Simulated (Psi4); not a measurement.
H4Al2Br2, singlet, geometry from GFN2-xTB (such geometries of metal compounds can be far from the true shape); PBE/cc-pVDZ (Psi4).

Here is a job for Psi4.
```
memory 2 GB

molecule mol {
0 1
  Al    1.642276    0.010345    0.004045
  Al   -1.642220   -0.010356   -0.014179
  Br   -0.011294    1.791732    0.000344
  H     2.309321    0.016102    1.384940
  H     2.311322    0.013001   -1.376158
  Br    0.011268   -1.791727    0.004384
  H    -2.324566   -0.013104    1.359229
  H    -2.295890   -0.016036   -1.401721
}

set basis cc-pvdz
set reference rks

energy('pbe')
print_variables()
```

It wrote (shortened):

```
   => Loading Basis Set <=

    Name: CC-PVDZ
    Role: ORBITAL
    Keyword: BASIS

         ---------------------------------------------------------
                                   SCF
               by Justin Turney, Rob Parrish, Andy Simmonett
                          and Daniel G. A. Smith
                              RKS Reference
         ---------------------------------------------------------

  ==> Geometry <==

    Molecular point group: c1
    Full point group: C1

    Geometry (in Angstrom), charge = 0, multiplicity = 1:

       Center              X                  Y                   Z               Mass
    ------------   -----------------  -----------------  -----------------  -----------------
         AL           1.642277632978     0.010344719664     0.003740496982    26.981538530000
         AL          -1.642218367022    -0.010356280336    -0.014483503018    26.981538530000
         BR          -0.011292367022     1.791731719664     0.000039496982    78.918337600000
         H            2.309322632978     0.016101719664     1.384635496982     1.007825032230
         H            2.311323632978     0.013000719664    -1.376462503018     1.007825032230
         BR           0.011269632978    -1.791727280336     0.004079496982    78.918337600000
         H           -2.324564367022    -0.013104280336     1.358924496982     1.007825032230
         H           -2.295888367022    -0.016036280336    -1.402025503018     1.007825032230

  Running in c1 symmetry.

  Rotational constants: A =      0.09647  B =      0.03277  C =      0.02502 [cm^-1]
  Rotational constants: A =   2891.98766  B =    982.44657  C =    750.05562 [MHz]
  Nuclear repulsion =  675.517489071961222

  Charge       = 0
  Multiplicity = 1
  Electrons    = 100
  Nalpha       = 50
  Nbeta        = 50

  ==> Algorithm <==

  SCF Algorithm Type is DF.
  DIIS enabled.
  MOM disabled.
  Fractional occupation disabled.
  Guess Type is SAD.
  Energy threshold   = 1.00e-06
  Density threshold  = 1.00e-06
  Integral threshold = 1.00e-12

  ==> Primary Basis <==

  Basis Set: CC-PVDZ
    Blend: CC-PVDZ
    Number of shells: 50
    Number of basis functions: 110
    Number of Cartesian functions: 116
    Spherical Harmonics?: true
    Max angular momentum: 2

  ==> DFT Potential <==

   => LibXC <=

    Version 7.1.2
    S. Lehtola, C. Steigemann, M. J. T. Oliveira, and M. A. L. Marques,  SoftwareX 7, 1–5 (2018) (10.1016/j.softx.2017.11.002)

   => Composite Functional: PBE <=

    PBE GGA Exchange-Correlation Functional

    J.P. Perdew et. al., Phys. Rev. Lett., 77(18), 3865-3868, 1996

    Deriv               =              1
    GGA                 =           TRUE
    Meta                =          FALSE

    Exchange Hybrid     =          FALSE
    MP2 Hybrid          =          FALSE

   => Exchange Functionals <=

    1.0000     XC_GGA_X_PBE

   => Correlation Functionals <=

    1.0000     XC_GGA_C_PBE

   => LibXC Density Thresholds  <==

    XC_GGA_C_PBE:  1.00E-12
    XC_GGA_X_PBE:  1.00E-15

   => Molecular Quadrature <=

    Radial Scheme          =       TREUTLER
    Pruning Scheme         =           NONE
    Nuclear Scheme         =       TREUTLER

    Blocking Scheme        =         OCTREE
    BS radius alpha        =              1
    Pruning alpha          =              1
    Radial Points          =             75
    Spherical Points       =            302
    Total Points           =         171618
    Total Blocks           =           1345
    Max Points             =            256
    Max Functions          =            110
    Weights Tolerance      =       1.00E-15

   => Loading Basis Set <=

    Name: (CC-PVDZ AUX)
    Role: JKFIT
    Keyword: DF_BASIS_SCF

  ==> Integral Setup <==

  SCF_SUBTYPE=INCORE selected. In-core MEM_DF algorithm will be used.
  Using in-core AOs.

  ==> MemDFJK: Density-Fitted J/K Matrices <==

    J tasked:                   Yes
    K tasked:                    No
    wK tasked:                   No
    Algorithm:                 Core
    Schwarz Cutoff:           1E-12
    Mask sparsity (%):       0.5785
    Fitting Condition:        1E-10

   => Auxiliary Basis Set <=

  Basis Set: (CC-PVDZ AUX)
    Blend: CC-PVDZ-JKFIT
    Number of shells: 202
    Number of basis functions: 658
    Number of Cartesian functions: 778
    Spherical Harmonics?: true
    Max angular momentum: 3

  Minimum eigenvalue in the overlap matrix is 7.9876508994E-03.
  Reciprocal condition number of the overlap matrix is 1.8545081758E-03.
    Using symmetric orthogonalization.

  ==> Pre-Iterations <==

  SCF Guess: Superposition of Atomic Densities via on-the-fly atomic UHF (no occupation information).

   -------------------------
    Irrep   Nso     Nmo
   -------------------------
     A        110     110
   -------------------------
    Total     110     110
   -------------------------

  ==> Iterations <==

                           Total Energy        Delta E     RMS |[F,P]|

   @DF-RKS iter SAD: -5631.80062407531477   -5.63180e+03   0.00000e+00
   @DF-RKS iter   1: -5634.26407431855114   -2.46345e+00   8.02565e-03 ADIIS/DIIS
   @DF-RKS iter   2: -5634.37271818179215   -1.08644e-01   6.24062e-03 ADIIS/DIIS
   @DF-RKS iter   3: -5634.56233436748334   -1.89616e-01   9.75820e-04 ADIIS/DIIS
   @DF-RKS iter   4: -5634.57187004908610   -9.53568e-03   1.12083e-04 ADIIS/DIIS
   @DF-RKS iter   5: -5634.57195723638688   -8.71873e-05   6.34445e-05 DIIS
   @DF-RKS iter   6: -5634.57199042517732   -3.31888e-05   1.03273e-05 DIIS
   @DF-RKS iter   7: -5634.57199147567189   -1.05049e-06   8.59940e-07 DIIS
   @DF-RKS iter   8: -5634.57199148366908   -7.99719e-09   6.97371e-08 DIIS
  Energy and wave function converged.

  ==> Post-Iterations <==

   Electrons on quadrature grid:
      Ntotal   =  100.0000576729 ; deviation = 5.767e-05

    Orbital Energies [Eh]
    ---------------------

    Doubly Occupied:

       1A   -481.057088     2A   -481.057087     3A    -61.869088
       4A    -61.869087     5A    -55.782194     6A    -55.782193
       7A    -55.782166     8A    -55.782166     9A    -55.780746
      10A    -55.780745    11A    -55.421877    12A    -55.421877
      13A     -8.455602    14A     -8.455567    15A     -6.326615
      16A     -6.326612    17A     -6.326430    18A     -6.326427
      19A     -6.321141    20A     -6.321133    21A     -3.960378
      22A     -3.960360    23A     -2.566506    24A     -2.566499
      25A     -2.564604    26A     -2.564590    27A     -2.558333
      28A     -2.558331    29A     -2.527788    30A     -2.527785
      31A     -2.527546    32A     -2.527542    33A     -2.523635
      34A     -2.523634    35A     -2.523368    36A     -2.523368
      37A     -2.522262    38A     -2.522260    39A     -0.750669
      40A     -0.734477    41A     -0.417128    42A     -0.416908
      43A     -0.350018    44A     -0.329483    45A     -0.323349
      46A     -0.316475    47A     -0.294738    48A     -0.289198
      49A     -0.278190    50A     -0.253052

    Virtual:

      51A     -0.058174    52A     -0.032788    53A     -0.023353
      54A      0.000329    55A      0.019700    56A      0.040411
      57A      0.045356    58A      0.098872    59A      0.102112
      60A      0.127049    61A      0.127943    62A      0.142017
      63A      0.155218    64A      0.156601    65A      0.165833
      66A      0.181053    67A      0.213073    68A      0.222729
      69A      0.232850    70A      0.302015    71A      0.322184
      72A      0.326749    73A      0.327800    74A      0.335007
      75A      0.398986    76A      0.429297    77A      0.441138
      78A      0.458948    79A      0.475259    80A      0.503365
      81A      0.548846    82A      0.561708    83A      0.570108
      84A      0.583579    85A      0.585258    86A      0.592424
      87A      0.595910    88A      0.612517    89A      0.667277
      90A      0.671653    91A      0.723971    92A      0.733490
      93A      0.793431    94A      0.808834    95A      0.909646
      96A      0.925319    97A      0.949273    98A      1.038221
      99A      1.339157   100A      1.351706   101A      1.360415
     102A      1.427224   103A      1.482183   104A      1.490826
     105A      1.498138   106A      1.515887   107A      1.719480
     108A      1.774798   109A      1.829374   110A      1.858481

    Final Occupation by Irrep:
              A
    DOCC [    50 ]
    NA   [    50 ]
    NB   [    50 ]

  @DF-RKS Final Energy: -5634.57199148366908

   => Energetics <=

    Nuclear Repulsion Energy =            675.5174890719612222
    One-Electron Energy =               -9186.8008126784388878
    Two-Electron Energy =                3097.1069759942415658
    DFT Exchange-Correlation Energy =    -220.3956438714328669
    Empirical Dispersion Energy =           0.0000000000000000
    VV10 Nonlocal Energy =                  0.0000000000000000
    Total Energy =                      -5634.5719914836690805

Computation Completed

Properties will be evaluated at   0.000000,   0.000000,   0.000000 [a0]

Properties computed using the SCF density matrix

 Multipole Moments:

 ------------------------------------------------------------------------------------
     Multipole            Electronic (a.u.)      Nuclear  (a.u.)        Total (a.u.)
 ------------------------------------------------------------------------------------

 L = 1.  Multiply by 2.5417464519 to convert [e a0] to [Debye]
 Dipole X            :         -0.0003316            0.0003180           -0.0000135
 Dipole Y            :          0.0000654           -0.0000624            0.0000029
 Dipole Z            :          0.0597321           -0.0574898            0.0022423
 Magnitude           :                                                    0.0022423

 ------------------------------------------------------------------------------------

  Variable Map:
  ----------------------------------------------------------------------------
  "CURRENT ENERGY"              =>   -5634.571991483669
  "CURRENT REFERENCE ENERGY"    =>   -5634.571991483669
  "DD SOLVATION ENERGY"         =>       0.000000000000
  "DFT FUNCTIONAL TOTAL ENERGY" =>   -5634.571991483669
  "DFT TOTAL ENERGY"            =>   -5634.571991483669
  "DFT VV10 ENERGY"             =>       0.000000000000
  "DFT XC ENERGY"               =>    -220.395643871433
  "GRID ELECTRONS ALPHA"        =>      50.000028836435
  "GRID ELECTRONS BETA"         =>      50.000028836435
  "GRID ELECTRONS TOTAL"        =>     100.000057672870
  "NUCLEAR REPULSION ENERGY"    =>     675.517489071961
  "ONE-ELECTRON ENERGY"         =>   -9186.800812678439
  "PCM POLARIZATION ENERGY"     =>       0.000000000000
  "PE ENERGY"                   =>       0.000000000000
  "SCF ITERATION ENERGY"        =>   -5634.571991483669
  "SCF ITERATIONS"              =>       8.000000000000
  "SCF TOTAL ENERGY"            =>   -5634.571991483669
  "TWO-ELECTRON ENERGY"         =>    3097.106975994242
  "XC GRID RADIAL POINTS"       =>      75.000000000000
  "XC GRID SPHERICAL POINTS"    =>     302.000000000000
  "XC GRID TOTAL POINTS"        =>  171618.000000000000

  Array Variable Map:
  ----------------------------------------------------------------------------
  "CURRENT DIPOLE"              =>      -0.000013539946 ... 0.002242262406 1 by 3
  "SCF DIPOLE"                  =>      -0.000013539946 ... 0.002242262406 1 by 3
  "SCF TOTAL ENERGIES"          =>   -5631.800624075315 ... -5634.571991483669 1 by 9
```
